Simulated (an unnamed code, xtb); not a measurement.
## C5H5BrNP: 9 structures ranked

9 gas-phase structures of C5H5BrNP, from a drawn sample of its isomers (lower ones may exist). Each was relaxed with GFN2-xTB; where two conformers were screened, the lower at r2SCAN-D4/def2-SVP is listed:

A. `CC1=NC(Br)=CP=C1`, a singlet
B. `CC1=PC(Br)=NC=C1`, a singlet
C. `CC1=CN=CP=C1Br`, a singlet
D. `CC1=NC=CP=C1Br`, a singlet
E. `CC1=CN=C(Br)C=P1`, a singlet
F. `CC1=PC=CN=C1Br`, a singlet
G. `C=CN1C=CP=C1Br`, a singlet
H. `CC1=NC=C(Br)P=C1`, a singlet
I. `CC1=PC=NC(Br)=C1`, a singlet

Task: Estimate their order in r2SCAN-D4/def2-SVP energy at these geometries, lowest first.

Result: Calculated order at r2SCAN-D4/def2-SVP: A (0.0), F (1.2), E (2.5), B (2.6), D (3.0), H (3.7), I (3.8), C (5.4), G (18.9) kcal/mol. Less than 1 kcal/mol parts E and B; B and D; D and H; H and I, so the order within those pairs means little.

Energies above the lowest of each column, in kcal/mol; the last columns are at PBE0-D3(BJ)/def2-SVP geometries and were run for some of them only (a dash: not run or not comparable):

```csv
structure,GFN2-xTB,HF/STO-3G,r2SCAN-D4/def2-SVP,PBE0-D3(BJ)/def2-SVP,CCSD(T)/def2-SVP + ΔMP2/def2-TZVPP
A,0.0,0.0,0.0,0.0,0.0
F,2.1,3.0,1.2,1.2,1.7
E,2.7,2.1,2.5,2.4,2.7
B,4.7,2.3,2.6,3.0,3.6
D,4.2,2.7,3.0,2.6,2.0
H,4.5,1.7,3.7,3.1,–
I,3.4,3.2,3.8,–,–
C,5.5,4.5,5.4,–,–
G,10.8,26.2,18.9,–,–
```

Every level run on A puts it lowest or level with the lowest. CCSD(T)/def2-SVP + ΔMP2/def2-TZVPP orders those it was run on as A (0.0), F (1.7), D (2.0), E (2.7), B (3.6) kcal/mol. Less than 1 kcal/mol parts F and D; D and E; E and B, so the order within those pairs means little. Flexible structures stand in one conformer each, not always the lowest. Frequencies (GFN2-xTB) were run for A, B, D, E, F alone. ΔMP2 is the change of the MP2 energy from the smaller to the larger basis.

Over these structures GFN2-xTB departs from r2SCAN-D4/def2-SVP by 1.7 kcal/mol on average once a common shift is removed. The r2SCAN-D4/def2-SVP energy: about 2.5 s on a shared host. (unnamed code, xtb 6.7.1.)

Hardware used for the timed runs behind this: 4 threads of Arm Neoverse V2. The machines were shared, and the unnamed code was a development build.
